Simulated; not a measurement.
Reactions of C₃H₉BO, SMILES `BOCCC`.

Computed with an electronic-structure code on PBE0-D4/def2-TZVP structures; ΔE is electronic, products minus reactants. CCSD(T)/CBS is the MP2 limit (def2-TZVPP, def2-QZVPP) plus CCSD(T) − MP2 in def2-TZVPP, frozen cores. This one scheme is used for every species. DFT in def2-TZVPP. def2 core potentials past Kr. For I outer-core shells are correlated without core-valence functions, which leaves a few kJ/mol of doubt a bond. Each species was taken in one conformer, which may not be the lowest. Close contacts that the SMILES don't draw, and that count in the energies: I···B 2.47 Å in `BC(Cl)I`.

| reaction | CCSD(T)/CBS(def2) (kcal/mol) |
| --- | --- |
| `BOCCC` + `CN(C)[SiH2]S` → `BN(C)[SiH2]S` + `CCCOC` | 7.2 |
| `BOCCC` + H₂O → `BOCCO` + CH₄ | 11.2 |
| `BOCCC` + `[SiH3]C(Cl)I` → `BC(Cl)I` + `CCCO[SiH3]` | ? |
| `BOCCC` + `CCO` → `CCOCC` + `BOC` | 10.7 |
| `BOCCC` + HCl → `CCCCl` + `BO` | ? |
| `BOCCC` + `SS` → `CSS` + `BOCC` | -0.8 |
| `BOCCC` + `N=C(O)[SiH3]` → `B/N=C(/O)[SiH3]` + `CCCO` | 10.6 |
| `BOCCC` + `N=C(N)O` → `CNC(=N)O` + `BOCC` | 5.9 |
| `BOCCC` + `C#CS` → `BSC#C` + `CCCO` | ? |
| `BOCCC` → `CBCCO` | 24.2 |

(1) Fill in the missing values. (Best estimate.)

Largest T1 diagnostic: 0.015, for `B/N=C(/O)[SiH3]`.

Results:

(1) The calculation gave: `BOCCC` + `[SiH3]C(Cl)I` → `BC(Cl)I` + `CCCO[SiH3]`: +5.8 kcal/mol; `BOCCC` + HCl → `CCCCl` + `BO`: -5.0 kcal/mol; `BOCCC` + `C#CS` → `BSC#C` + `CCCO`: +21.5 kcal/mol.

Wall times of runs on species here (2 to 15 atoms): PBE0-D4/def2-TZVPP single point (27 runs), 0.2 to 4.4 s each; PBE0-D4/def2-TZVP relaxation (27 runs), 0.65 to 70 s each; MP2/def2-QZVPP single point (21 runs), 5 to 45 s each; CCSD(T)/def2-TZVPP single point (27 runs), 0.25 s to 14 min each. They ran on 2 to 4 threads of various AMD EPYC, Arm Neoverse and Intel Xeon processors (where recorded). Some hosts were shared, and the program was a development build.
